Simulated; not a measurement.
Reactions of C$_{2}$H$_{8}$N$_{2}$Zn (`C[N](C)[Zn][NH2]`).

Gas-phase electronic energies from the program, PBE0-D4/def2-TZVP geometries. CBS: MP2 limit from def2 TZ/QZ plus the TZ coupled-cluster correction, frozen cores. This one scheme is used for every species. DFT in def2-TZVPP. def2 core potentials past Kr. For Br, Ga, In outer-core shells are correlated without core-valence functions, which leaves a few kJ/mol of doubt a bond. Scalar relativity is left out up to krypton. One conformer a species, not always the lowest.

```tsv
reaction	PBE-D4 (kJ/mol)	MP2/CBS(def2) (kJ/mol)	CCSD(T)/CBS(def2) (kJ/mol)
`C[N](C)[Zn][NH2]` + `CC(C)[Si]O` → `C[CH](C)[Zn][NH2]` + `CN(C)[Si]O`	-92	-94	-90
`C[N](C)[Zn][NH2]` + `O=C[CH2][ZnH]` → `[NH2][Zn][CH2]C=O` + `C[N](C)[ZnH]`	-8	-8	-8
`C[N](C)[Zn][NH2]` + `N[SiH2]CCl` → `C[N](C)[Zn][Cl]` + `NC[SiH2]N`	-88	-91	-97
`C[N](C)[Zn][NH2]` + `OB(Br)O[SiH3]` → `[NH2][Zn][O][SiH3]` + `CN(C)B(O)Br`	-42	-53	-52
`C[N](C)[Zn][NH2]` + `C[CH2][InH][OH]` → `C[CH2][Zn][NH2]` + `C[N](C)[InH][OH]`	-6	-11	-10
`C[N](C)[Zn][NH2]` + `C[CH2][InH][O][SiH3]` → `C[N](C)[Zn][O][SiH3]` + `C[CH2][InH][NH2]`	9	3	2
`C[N](C)[Zn][NH2]` + HBr → `C[N](C)[Zn][Br]` + NH₃	-126	-137	-139
`C[N](C)[Zn][NH2]` + HCl → `C[N](C)[Zn][Cl]` + NH₃	-111	-119	-121
`C[N](C)[Zn][NH2]` + `OCF` → `[NH2][Zn][O]CF` + dimethylamine	-40	-43	-49
`C[N](C)[Zn][NH2]` + `O[CH2][Ga]([OH])[F]` → `[NH2][Zn][CH2]O` + `C[N](C)[Ga]([OH])[F]`	-14	-26	-25
```

Largest T1 diagnostic: 0.016, for `O=C[CH2][ZnH]`.

Wall-clock times of runs on species here (2 to 15 atoms): PBE-D4/def2-TZVPP single point (29 runs), 0.25 to 7.5 s each on 2 to 8 threads, plus one NVIDIA H100 GPU for 6 of the runs; PBE0-D4/def2-TZVP vibrational analysis (23 runs), 1.5 s to 6.3 min each on 2 to 8 threads, plus one NVIDIA H100 GPU for 6 of the runs. They ran on various AMD EPYC, Arm Neoverse and Intel Xeon processors (where recorded). Some hosts and some GPUs were shared with other jobs. The program was a development build.
